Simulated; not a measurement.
Results of a calculation; reference values are marked as such.
The mendelevium ion Md16+, 85 electrons, occupied as [Hg] 5f5 (the NIST ground configuration). Level of theory: scalar-relativistic Kohn-Sham, PBE, spin-polarised, spherical densities, finite nucleus; open shells are filled with parallel spins first (spin-orbit coupling, left out, can overturn this in heavy ions); Fermi nuclear charge, rms radius 5.89 fm (estimated from 0.836 A^(1/3) + 0.57 fm) (a radial shooting solver on a logarithmic mesh with Libxc functionals).

Unscreened Slater integrals over Kohn-Sham orbitals (hartree). They are taken over the spin-up orbitals. Empty in this configuration: 6p.

F0(5f,5f): 1.0958
F2(5f,5f): 0.57132
F4(5f,5f): 0.38561
F6(5f,5f): 0.28836
F0(5f,6s): 0.93689
G3(5f,6s): 0.24388
F0(5f,5d): 1.1776
F2(5f,5d): 0.60621
F4(5f,5d): 0.40802
G1(5f,5d): 0.75039
G3(5f,5d): 0.47507
G5(5f,5d): 0.34388
F0(5f,5p): 1.2286
F2(5f,5p): 0.60767
G2(5f,5p): 0.54449
G4(5f,5p): 0.37568
F0(5f,6p): 0.85635
F2(5f,6p): 0.37561
G2(5f,6p): 0.17711
G4(5f,6p): 0.14704
F0(6s,6s): 0.85166
F0(6s,5d): 0.97961
G2(6s,5d): 0.17462
F0(6s,5p): 1.0045
G1(6s,5p): 0.10533
F0(6s,6p): 0.79442
G1(6s,6p): 0.50244
F0(5d,5d): 1.2856
F2(5d,5d): 0.68378
F4(5d,5d): 0.47009
F0(5d,5p): 1.3557
F2(5d,5p): 0.71504
G1(5d,5p): 0.89764
G3(5d,5p): 0.56977
F0(5d,6p): 0.88835
F2(5d,6p): 0.34088
G1(5d,6p): 0.097942
G3(5d,6p): 0.099232
F0(5p,5p): 1.4430
F2(5p,5p): 0.77790
F0(5p,6p): 0.90787
F2(5p,6p): 0.31271
G0(5p,6p): 0.057963
G2(5p,6p): 0.080856
F0(6p,6p): 0.75135
F2(6p,6p): 0.41321

Derived for the open shells (J is the average intra-shell exchange parameter used in DFT+U). 5f: F4/F2 = 0.675, F6/F2 = 0.505, J = (286 F2 + 195 F4 + 250 F6)/6435 = 0.04828 hartree.

Time and hardware: the run behind this needed 0.29 s (wall time) on one thread (processor not recorded).
